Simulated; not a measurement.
C₆H₁₈GaSb⁺, that is Ga(SbMe3)Me3 with one electron fewer. The state is a doublet with charge 1. Geometry PBE-D4/def2-SVP, that of the neutral singlet; atoms count from 1.

```xyz
26

Ga    1.3249    1.1273    0.5821
Sb   -0.7509   -0.6229   -0.3143
C    -0.2377   -2.2030   -1.7206
C    -1.8420   -1.8377    1.1255
C    -2.4623    0.1931   -1.3840
H    -1.1348   -2.7954   -1.9857
H     0.5224   -2.8625   -1.2598
H     0.1919   -1.7463   -2.6327
H    -1.1240   -2.4774    1.6735
H    -2.3498   -1.1710    1.8486
H    -2.5910   -2.4712    0.6120
H    -2.9774    0.9257   -0.7335
H    -2.1045    0.7129   -2.2932
H    -3.1653   -0.6141   -1.6676
C     2.0121    1.6555   -1.2298
H     2.8489    2.3773   -1.1108
H     1.2354    2.1552   -1.8449
H     2.4052    0.7878   -1.7984
C     2.3693   -0.2269    1.6352
H     3.2765    0.2553    2.0595
H     2.7143   -1.0732    1.0057
H     1.7867   -0.6370    2.4854
C     0.1744    2.4334    1.5826
H    -0.3878    1.9502    2.4082
H    -0.5505    2.9469    0.9182
H     0.8160    3.2181    2.0387
```

In the def2 sets Sb takes a core potential; there is no spin–orbit coupling.

Problem. Estimate the Mulliken populations from the PBE0/def2-TZVP orbitals of the program.

Solution. 
```json
{"atom": "Ga1", "charge (e)": "0.29", "spin (α − β)": "0.08"}
{"atom": "Sb2", "charge (e)": "0.60", "spin (α − β)": "0.24"}
{"atom": "C3", "charge (e)": "-0.53", "spin (α − β)": "0.06"}
{"atom": "C4", "charge (e)": "-0.54", "spin (α − β)": "0.01"}
{"atom": "C5", "charge (e)": "-0.53", "spin (α − β)": "0.05"}
{"atom": "H6", "charge (e)": "0.18", "spin (α − β)": "0.01"}
{"atom": "H7", "charge (e)": "0.18", "spin (α − β)": "0.00"}
{"atom": "H8", "charge (e)": "0.18", "spin (α − β)": "0.00"}
{"atom": "H9", "charge (e)": "0.18", "spin (α − β)": "0.00"}
{"atom": "H10", "charge (e)": "0.18", "spin (α − β)": "0.00"}
{"atom": "H11", "charge (e)": "0.18", "spin (α − β)": "0.01"}
{"atom": "H12", "charge (e)": "0.18", "spin (α − β)": "0.00"}
{"atom": "H13", "charge (e)": "0.18", "spin (α − β)": "0.00"}
{"atom": "H14", "charge (e)": "0.18", "spin (α − β)": "0.01"}
{"atom": "C15", "charge (e)": "-0.49", "spin (α − β)": "0.19"}
{"atom": "H16", "charge (e)": "0.19", "spin (α − β)": "-0.01"}
{"atom": "H17", "charge (e)": "0.17", "spin (α − β)": "0.01"}
{"atom": "H18", "charge (e)": "0.17", "spin (α − β)": "0.01"}
{"atom": "C19", "charge (e)": "-0.50", "spin (α − β)": "0.17"}
{"atom": "H20", "charge (e)": "0.19", "spin (α − β)": "0.01"}
{"atom": "H21", "charge (e)": "0.17", "spin (α − β)": "-0.01"}
{"atom": "H22", "charge (e)": "0.17", "spin (α − β)": "0.01"}
{"atom": "C23", "charge (e)": "-0.50", "spin (α − β)": "0.16"}
{"atom": "H24", "charge (e)": "0.17", "spin (α − β)": "0.01"}
{"atom": "H25", "charge (e)": "0.17", "spin (α − β)": "-0.01"}
{"atom": "H26", "charge (e)": "0.19", "spin (α − β)": "0.01"}
```
Mulliken values depend strongly on the basis.

Problem. Where does the spin sit?

Solution. Summed by element: Ga 0.08, Sb 0.24, C 0.63, H 0.05, of 1 unpaired in all. Largest on single atoms: Sb2 0.24, C15 0.19, C19 0.17.

Problem. And the Mayer bond orders between heavy atoms (over 0.3)?

Solution. Ga1–Sb2 0.41 (2.86 Å); Ga1–C15 0.85 (2.01 Å); Ga1–C19 0.87 (2.01 Å); Ga1–C23 0.88 (2.01 Å); Sb2–C3 0.95 (2.18 Å); Sb2–C4 0.97 (2.18 Å); Sb2–C5 0.95 (2.18 Å).
